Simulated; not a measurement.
Mt, configuration [Rn] 5f14 6d7 7s2 (a chosen configuration; the ground configuration is not known).

Calculated with a radial shooting solver on a logarithmic mesh with Libxc functionals: scalar-relativistic Kohn-Sham, r2SCAN, spin-unpolarised, spherical densities, finite nucleus; meta-GGA in the generalised Kohn-Sham scheme; Fermi nuclear charge, rms radius 6.02 fm (estimated from 0.836 A^(1/3) + 0.57 fm); hard spherical wall at 1.5 bohr.

Energy parts (hartree):
| part | energy |
|---|---|
| total | -43505.9697 |
| kinetic | 56731.9553 |
| electron-nucleus | -115953.1916 |
| Hartree | 16377.1093 |
| exchange-correlation | -661.8427 |

Orbitals (lengths in bohr, moments of r in powers of bohr; <r^-3> diverges for s and p1/2; r(max) is where P^2 peaks):
orbital,occ.,eigenvalue (hartree),<r^4>,<r^-3>,<1/r>,r(max)
1s,2,-6556.860,7.408e-08,-,174.5,0.005667
2s,2,-1311.998,9.191e-06,-,41.24,0.03617
2p,6,-1002.825,0.00001059,101900,30.22,0.03305
3s,2,-343.8594,0.0003259,-,14.80,0.1042
3p,6,-260.8649,0.0004653,26510,11.81,0.1119
3d,10,-207.2724,0.0003738,2414,10.67,0.09264
4s,2,-91.69023,0.006156,-,6.463,0.2313
4p,6,-64.82090,0.009735,7571,5.339,0.2565
4d,10,-44.36426,0.01198,646.7,4.776,0.2594
4f,14,-24.90837,0.01138,150.5,4.414,0.2200
5s,2,-18.33448,0.09784,-,2.988,0.4667
5p,6,-9.78201,0.1811,1979,2.449,0.5331
5d,10,-2.69532,0.3162,142.8,2.055,0.5943
5f,14,3.88445,0.5526,23.74,1.667,0.6888
6s,2,1.37855,0.9590,-,1.499,0.9383
6p,6,4.59878,1.163,806.5,1.438,1.036
6d,7,8.28375,1.249,93.82,1.489,1.100
6f,0,12.76862,1.186,29.63,1.607,1.150
7s,2,14.73718,1.294,-,1.721,1.219
7p,0,19.30371,1.266,1392,1.730,1.248
7d,0,23.76647,1.220,149.5,1.760,1.266

The highest occupied level is 7s at 401.02 eV. The configuration is held as typed, so some empty levels lie below it. Summed over all electrons, <r^2> = 35.64 bohr^2, which gives a Langevin (diamagnetic) susceptibility term of -28.2 x 10^-6 cm^3/mol.

Run time: the run behind this took 0.18 s of wall time on one thread of Intel Xeon Platinum 8488C. The host was shared, so the time is rough.
